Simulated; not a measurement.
Question: All-electron atom: Hs+ in [Rn] 5f14 6d5 7s2 (the NIST ground configuration). Calculated with a radial shooting solver on a logarithmic mesh with Libxc functionals: scalar-relativistic Kohn-Sham, B86b exchange with PBE correlation, spin-polarised, spherical densities, finite nucleus; open shells are filled with parallel spins first (spin-orbit coupling, left out, can overturn this in heavy ions); Fermi nuclear charge, rms radius 5.97 fm (estimated from 0.836 A^(1/3) + 0.57 fm). Some entries of the table are withheld. Estimate them.

orbital,occ.,eigenvalue (hartree),<1/r> (bohr^-1),<r> (bohr)
1s down,1,-6399.776,170.6,0.01051
1s up,1,-6399.775,170.6,0.01051
2s up,1,-1279.944,40.31,0.04408
2s down,1,-1279.939,40.31,0.04408
2p up,3,-986.3106,29.84,0.04358
2p down,3,-986.3061,29.84,0.04358
3s up,1,-339.5687,14.50,0.1147
3s down,1,-339.5671,14.50,0.1147
3p up,3,-260.7616,11.65,0.1231
3p down,3,-260.7599,11.65,0.1231
3d up,5,-209.0668,10.56,0.1133
3d down,5,-209.0635,10.56,0.1133
4s up,1,-95.01110,6.352,0.2449
4s down,1,-95.00710,6.352,0.2449
4p up,3,-69.46568,5.269,0.2719
4p down,3,-69.46216,5.269,0.2719
4d up,5,-49.77172,4.727,0.2808
4d down,5,-49.76746,4.727,0.2808
4f up,7,-30.92749,4.376,0.2679
4f down,7,-30.92344,4.376,0.2679
5s up,1,-23.80447,2.989,0.4875
5s down,1,-23.79450,2.989,0.4875
5p up,3,-15.41009,2.477,0.5601
5p down,3,-15.40159,2.477,0.5601
5d up,5,-8.38298,2.104,0.6369
5d down,5,-8.37478,2.104,0.6366
6s up,1,-4.22136,1.315,1.027
6s down,1,-4.17744,1.326,1.021
6p up,3,-2.12327,1.007,1.295
6p down,3,-2.03872,1.019,1.283
5f up,7,(1),(2),0.8036
5f down,7,(3),(4),0.7975
7s up,1,-0.60868,0.4938,2.563
6d up,5,-0.56015,0.6598,(5)
7s down,1,-0.52263,0.4719,2.671
6d down,0,-0.45229,0.6495,(6)
7p up,0,-0.27896,0.3378,3.686
7p down,0,-0.23729,0.3102,3.974

Answer: 
(1) 5f up eigenvalue (hartree): -1.94549
(2) 5f up <1/r> (bohr^-1): 1.624
(3) 5f down eigenvalue (hartree): -1.92495
(4) 5f down <1/r> (bohr^-1): 1.633
(5) 6d up <r> (bohr): 1.937
(6) 6d down <r> (bohr): 1.991

The calculation behind this took 0.49 s (wall time) on one thread (processor not recorded).
